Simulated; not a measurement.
The numbers below are computed, except where a source is named.
Ra73+, configuration [Ne] 3s2 3p3 (the NIST ground configuration). Level of theory: scalar-relativistic Kohn-Sham, PBE, spin-polarised, spherical densities, finite nucleus; open shells are filled with parallel spins first (spin-orbit coupling, left out, can overturn this in heavy ions); Fermi nuclear charge, rms radius 5.7211 fm (a radial shooting solver on a logarithmic mesh with Libxc functionals).

Unscreened Slater integrals over Kohn-Sham orbitals (eV). They are taken over the spin-up orbitals. Empty in this configuration: 3d.

F0(3p,3p): 165.93
F2(3p,3p): 82.518
F0(3p,3s): 165.64
G1(3p,3s): 107.49
F0(3p,2p): 219.62
F2(3p,2p): 57.327
G0(3p,2p): 23.219
G2(3p,2p): 25.744
F0(3p,2s): 214.91
G1(3p,2s): 18.417
F0(3p,3d): 173.67
F2(3p,3d): 83.102
G1(3p,3d): 86.726
G3(3p,3d): 58.763
F0(3s,3s): 165.77
F0(3s,2p): 216.23
G1(3s,2p): 23.165
F0(3s,2s): 213.35
G0(3s,2s): 18.860
F0(3s,3d): 173.77
G2(3s,3d): 69.613
F0(2p,2p): 445.58
F2(2p,2p): 209.80
F0(2p,2s): 421.43
G1(2p,2s): 244.29
F0(2p,3d): 235.91
F2(2p,3d): 73.548
G1(2p,3d): 70.455
G3(2p,3d): 40.629
F0(2s,2s): 406.88
F0(2s,3d): 234.21
G2(2s,3d): 60.170
F0(3d,3d): 187.59
F2(3d,3d): 97.627
F4(3d,3d): 63.328

Derived for the open shells (J is the average intra-shell exchange parameter used in DFT+U). 3p: J = F2/5 = 16.50 eV.

Time and hardware: the calculation behind this took 0.12 s of wall time on one thread (processor not recorded).
